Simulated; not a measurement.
Species: HBOCl, charge 0, doublet. HBOCl (SMILES [O]BCl, doublet).
B3LYP-D3(BJ)/def2-TZVP minimum from the program:
```
B
O 1 1.3066
H 1 1.2020 2 115.49
Cl 1 1.7620 3 121.32 2 180.00
```
Charge 0, spin multiplicity 2.

Atomisation energy term by term, kcal/mol (programs: the program). UHF or UKS for unpaired electrons; spin-orbit terms are left out. Cores are frozen in correlated methods. Rows without X2C or -DK are non-relativistic. CBS(X,Y): correlation extrapolated as X^-3, Hartree-Fock from the larger set (Q,5: extrapolated as (X+1)exp(-9√X)). A bracket is a step between two methods taken in the basis named. 'core' is core correlation in cc-pwCVTZ (1s frozen past Ne), 'X2C' scalar relativity in cc-pVTZ-DK, both at CCSD(T). Where a partner has so few electrons that a lower coupled-cluster level is exact, that level stands in.

| term | basis | kcal/mol |
|---|---|---|
| Hartree-Fock | CBS(cc-pV(Q+d)Z,cc-pV(5+d)Z) | 252.06 |
| CCSD correlation | CBS(cc-pV(Q+d)Z,cc-pV(5+d)Z) | 71.99 |
| (T) | CBS(cc-pV(Q+d)Z,cc-pV(5+d)Z) | 7.05 |
| CCSDT(Q) - CCSD(T) | cc-pV(D+d)Z | 0.71 |
| core correlation | cc-pwCVTZ | 1.74 |
| scalar relativity | X2C, cc-pVTZ-DK | -0.42 |
| minus zero-point energy | B3LYP-D3(BJ)/def2-TZVP, harmonic | -9.24 |
| sum: D0 |  | 323.9 |
